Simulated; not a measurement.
Coupled-cluster diagnostics for As₃⁺.

Geometry of the singlet (r2SCAN-D4/def2-TZVP):

```xyz
3

As    0.799   -1.893    0.724
As   -0.011   -0.003    0.003
As   -0.789    1.896   -0.727
```

Correlated methods freeze 27 core orbitals; core or outer-core shells of As are correlated, in sets that lack core-valence functions. Another isomer (singlet) lies 2.95 eV lower at PBE0-D4/def2-TZVP; other spin states weren't run for this one.

Problem. Estimate the CCSD(T) correlation energy, the shares of MP2 and (T), T1 and the reference's ⟨S²⟩ for: charge 1, singlet, own geometry in def2-TZVPP; and the rough time on 4 threads of AMD EPYC 7R43 on a shared host.

Solution. 
| state | basis | correlation (eV) | MP2 share (%) | (T) share (%) | T1 | ⟨S²⟩ (pure) | wall time | remarks |
| --- | --- | --- | --- | --- | --- | --- | --- | --- |
| charge 1, singlet, own geometry | def2-TZVPP | -21.176 | 94.5 | 5.6 | 0.026 | 0.00 (0.00) | 57 s | large T1, restricted SCF unstable |
Customary marks for T1 are 0.02 (closed shells), 0.045 (open shells) and about 0.05 (3d metals). T1 exceeds 0.02 in 1 of 1 rows and 0.045 in 0; the higher it lies, the less the single-reference result can be trusted.
